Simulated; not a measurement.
Nd+, configuration [Xe] 4f4 5f1 (not the ground configuration). All-electron calculation, scalar-relativistic Kohn-Sham, OLYP, spin-polarised, spherical densities, point nucleus; open shells are filled with parallel spins first (spin-orbit coupling, left out, can overturn this in heavy ions). Program: a radial shooting solver on a logarithmic mesh with Libxc functionals.

Unscreened Slater integrals over Kohn-Sham orbitals (cm^-1). They are taken over the spin-up orbitals. Empty in this configuration: 5d.

integral,value
"F0(5f,5f)",23115
"F2(5f,5f)",13174
"F4(5f,5f)",8924.2
"F6(5f,5f)",6655.5
"F0(5f,4f)",29030
"F2(5f,4f)",1373.7
"F4(5f,4f)",385.77
"F6(5f,4f)",224.39
"G0(5f,4f)",460.93
"G2(5f,4f)",377.56
"G4(5f,4f)",255.70
"G6(5f,4f)",188.10
"F0(5f,5p)",28767
"F2(5f,5p)",2383.9
"G2(5f,5p)",165.33
"G4(5f,5p)",133.37
"F0(5f,5s)",28833
"G3(5f,5s)",89.148
"F0(5f,5d)",28519
"F2(5f,5d)",5023.5
"F4(5f,5d)",1887.3
"G1(5f,5d)",2043.5
"G3(5f,5d)",1244.9
"G5(5f,5d)",873.45
"F0(4f,4f)",195650
"F2(4f,4f)",89602
"F4(4f,4f)",55566
"F6(4f,4f)",39794
"F0(4f,5p)",135840
"F2(4f,5p)",50602
"G2(4f,5p)",30240
"G4(4f,5p)",22594
"F0(4f,5s)",151520
"G3(4f,5s)",33253
"F0(4f,5d)",96692
"F2(4f,5d)",26409
"F4(4f,5d)",13545
"G1(4f,5d)",15736
"G3(4f,5d)",11703
"G5(4f,5d)",8675.5
"F0(5p,5p)",116520
"F2(5p,5p)",62874
"F0(5p,5s)",124570
"G1(5p,5s)",83367
"F0(5p,5d)",89742
"F2(5p,5d)",41973
"G1(5p,5d)",48018
"G3(5p,5d)",29550
"F0(5s,5s)",135080
"F0(5s,5d)",92907
"G2(5s,5d)",29547
"F0(5d,5d)",76076
"F2(5d,5d)",39135
"F4(5d,5d)",25649

Derived for the open shells (J is the average intra-shell exchange parameter used in DFT+U). 4f: F4/F2 = 0.620, F6/F2 = 0.444, J = (286 F2 + 195 F4 + 250 F6)/6435 = 7212 cm^-1. 5f: F4/F2 = 0.677, F6/F2 = 0.505, J = (286 F2 + 195 F4 + 250 F6)/6435 = 1115 cm^-1.

Cost: the run behind this took 0.56 s (wall time) on one thread (processor not recorded).
